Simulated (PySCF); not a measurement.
Members of one series of related molecules.

All values: CAM-B3LYP/def2-SVPD (PySCF) at GFN2-xTB geometries, gas phase, one conformer each. Core orbitals are frozen in the response; Δα² is half the sum of the squared differences of the principal polarisabilities.

**Question.** Rank by HOMO energy, lowest first.
A. `S=C1C[Si@H](F)C[C@H]1C`
B. `[Si@@H]1(CC(=S)[C@H](F)C1)F`
C. `F[Si@@H]1CC(=S)[C@H](S)C1`

**Answer.** B (-8.08 eV), C (-7.85 eV), A (-7.67 eV).

**Question.** Rank by polarisability anisotropy Δα, highest first.
A. `[CH:1]#[C:2][C@@H:3]1[CH2:4][Si@@H:5]([F:6])[CH2:7][C:8]1=[S:9]` with C2–C3–C4–Si5 -82°, C3–C4–Si5–F6 -130°, C4–Si5–C7–C8 -7°, Si5–C7–C8–S9 -147°
B. `[F:1][Si@@H:2]1[CH2:3][CH2:4][C:5](=[S:6])[CH2:7]1` with F1–Si2–C3–C4 -103°, Si2–C3–C4–C5 -30°, C3–C4–C5–S6 -134°, C4–C5–C7–Si2 -33°
C. `[CH3:1][C@@H:2]1[CH2:3][Si@@H:4]([F:5])[CH2:6][C:7]1=[S:8]` with C1–C2–C3–Si4 -86°, C2–C3–Si4–F5 -130°, C3–Si4–C6–C7 -5°, Si4–C6–C7–S8 -152°

**Answer.** B (5.75 Å³), C (5.37 Å³), A (4.88 Å³).

All values together:

| SMILES | change | formula | μ (D) | HOMO (eV) | LUMO (eV) | α (Å³) | Δα (Å³) | electrons | α per electron (Å³) |
| --- | --- | --- | --- | --- | --- | --- | --- | --- | --- |
| F[Si@@H]1CCC(=S)C1 | parent | C4H7FSSi | 1.85 | -7.73 | -1.03 | 13.32 | 5.75 | 70 | 0.190 |
| C[C@@H]1C[Si@@H](F)CC1=S | H on C replaced by CH3 | C5H9FSSi | 3.29 | -7.67 | -0.98 | 14.94 | 5.37 | 78 | 0.191 |
| F[Si@@H]1CC(=S)[C@H](S)C1 | H on C replaced by SH | C4H7FS2Si | 2.60 | -7.85 | -1.32 | 16.29 | 5.05 | 86 | 0.189 |
| C#C[C@@H]1C[Si@@H](F)CC1=S | H on C replaced by ethynyl | C6H7FSSi | 2.92 | -7.85 | -1.19 | 16.10 | 4.88 | 82 | 0.196 |
| F[C@@H]1C[Si@@H](F)CC1=S | H on C replaced by F | C4H6F2SSi | 1.98 | -8.08 | -1.44 | 13.30 | 5.65 | 78 | 0.171 |

Conformers: `[F:1][Si@@H:2]1[CH2:3][CH2:4][C:5](=[S:6])[CH2:7]1` with F1–Si2–C3–C4 -103°, Si2–C3–C4–C5 -30°, C3–C4–C5–S6 -134°, C4–C5–C7–Si2 -33°; `[CH3:1][C@@H:2]1[CH2:3][Si@@H:4]([F:5])[CH2:6][C:7]1=[S:8]` with C1–C2–C3–Si4 -86°, C2–C3–Si4–F5 -130°, C3–Si4–C6–C7 -5°, Si4–C6–C7–S8 -152°; `[F:1][Si@@H:2]1[CH2:3][C:4](=[S:5])[C@H:6]([SH:7])[CH2:8]1` with C4–C6–S7–H -73°, F1–Si2–C3–C4 -122°, Si2–C3–C4–S5 -149°, C3–C4–C6–S7 81°, C4–C6–C8–Si2 29°; `[CH:1]#[C:2][C@@H:3]1[CH2:4][Si@@H:5]([F:6])[CH2:7][C:8]1=[S:9]` with C2–C3–C4–Si5 -82°, C3–C4–Si5–F6 -130°, C4–Si5–C7–C8 -7°, Si5–C7–C8–S9 -147°; `[F:1][C@@H:2]1[CH2:3][Si@@H:4]([F:5])[CH2:6][C:7]1=[S:8]` with F1–C2–C3–Si4 -79°, C2–C3–Si4–F5 -128°, C3–Si4–C6–C7 -12°, Si4–C6–C7–S8 -135°.

**Question.** Give the shifts from the parent, `F[Si@@H]1CCC(=S)C1`.

**Answer.** 
| SMILES | change in μ (D) | change in HOMO (eV) | change in LUMO (eV) | change in mean α (Å³) |
| --- | --- | --- | --- | --- |
| C[C@@H]1C[Si@@H](F)CC1=S | +1.44 | +0.06 | +0.05 | +1.62 |
| F[Si@@H]1CC(=S)[C@H](S)C1 | +0.75 | -0.12 | -0.29 | +2.97 |
| C#C[C@@H]1C[Si@@H](F)CC1=S | +1.07 | -0.12 | -0.16 | +2.78 |
| F[C@@H]1C[Si@@H](F)CC1=S | +0.13 | -0.35 | -0.41 | -0.02 |

Cost: 5 timed runs behind this (TDDFT CAM-B3LYP/def2-SVPD; inputs of 14 to 17 atoms) needed 86 s to 2.3 min of wall time each (median 2 min), on one thread of Arm Neoverse N1. The hosts were shared with other jobs.
